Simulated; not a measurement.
Reactions of `C[SiH2]N[SiH2]F`.

Program: an electronic-structure code. Geometries: PBE0-D4/def2-TZVP. ΔE: electronic, gas phase. CCSD(T)/CBS is the MP2 limit (def2-TZVPP, def2-QZVPP) plus CCSD(T) − MP2 in def2-TZVPP, frozen cores. This one scheme is used for every species. DFT in def2-TZVPP. Elements past krypton have def2 core potentials. For Mo outer-core shells are correlated without core-valence functions, which leaves a few kJ/mol of doubt a bond. One conformer a species, not always the lowest.

```csv
reaction,CCSD(T)/CBS(def2) (kJ/mol)
`C[SiH2]N[SiH2]F` + `C[SiH](S)Cl` → `C[SiH2]S[SiH](C)Cl` + `N[SiH2]F`,-14
`C[SiH2]N[SiH2]F` + `CO[SiH](O)F` → `CO[SiH](F)O[SiH2]F` + `C[SiH2]N`,-44
`C[SiH2]N[SiH2]F` + `[O]=[Mo](=[O])([OH])[F]` → `C[O][Mo](=[O])(=[O])[F]` + `F[SiH2]N[SiH3]`,90
`C[SiH2]N[SiH2]F` + `CB(O)S` → `CSB(C)O` + `F[SiH2]N[SiH3]`,?
```

Fill in the missing values. (An estimate is asked.)

Computed: `C[SiH2]N[SiH2]F` + `CB(O)S` → `CSB(C)O` + `F[SiH2]N[SiH3]`: +58.0 kJ/mol.

Largest T1 diagnostic: 0.025, for `[O]=[Mo](=[O])([OH])[F]`.

Wall-clock times of runs on species here: PBE0-D4/def2-TZVP vibrational analysis (9 runs), 43 s to 3.2 min each. They ran on 2 to 4 threads of various AMD EPYC and Arm Neoverse processors (where recorded), plus one NVIDIA H100 GPU for one of the runs. Some shared hosts and GPUs; development build.
